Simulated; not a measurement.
Consider the substitution at a C–S bond: `SCBCl` + NH₃ → `NCBCl` + H₂S.

Computed with an electronic-structure code on PBE0-D4/def2-TZVP structures; ΔE is electronic, products minus reactants. CCSD(T)/CBS adds triple-zeta CCSD(T) − MP2 to the extrapolated MP2 energy (def2 sets, frozen cores). This one scheme is used for every species. DFT in def2-TZVPP. One conformer a species, not always the lowest.

| level | ΔE (kJ/mol) |
| --- | --- |
| r2SCANh-D4 | 25.0 |
| MP2/def2-TZVPP | 30.2 |

**Question.** What does CCSD(T)/CBS give? (Estimate.)

**Answer.** The calculation gave: +28.1 kJ/mol. The listed levels differ from it by -3.1, 2.1 kJ/mol.

Largest T1 diagnostic among the species: 0.011.

Leaving LDA and LC-ωPBE aside and taking each functional with its dispersion term where it has one, the values, not all of them listed here, spread over 5.5 kJ/mol, from CAM-B3LYP-D4 to PBE-QIDH. LDA lies −9.0 kJ/mol from PBE without D4. At CCSD(T), def2-SVP lies −17.0 kJ/mol from the extrapolated value and def2-TZVPP −2.5 kJ/mol.

CCSD(T)/CBS has its own doubt, a few kJ/mol and more with outer-core shells, so smaller differences from it don't rank the levels.

Wall-clock times of runs on species here (3 to 9 atoms): CCSD(T)/def2-SVP single point (4 runs), 0.15 to 3.8 s each; PBE0-D4/def2-TZVP vibrational analysis (4 runs), 2.9 s to 2.8 min each. They ran on 2 threads of various AMD EPYC, Arm Neoverse and Intel Xeon processors (where recorded). Some hosts were shared, so the times are rough. The program was a development build.
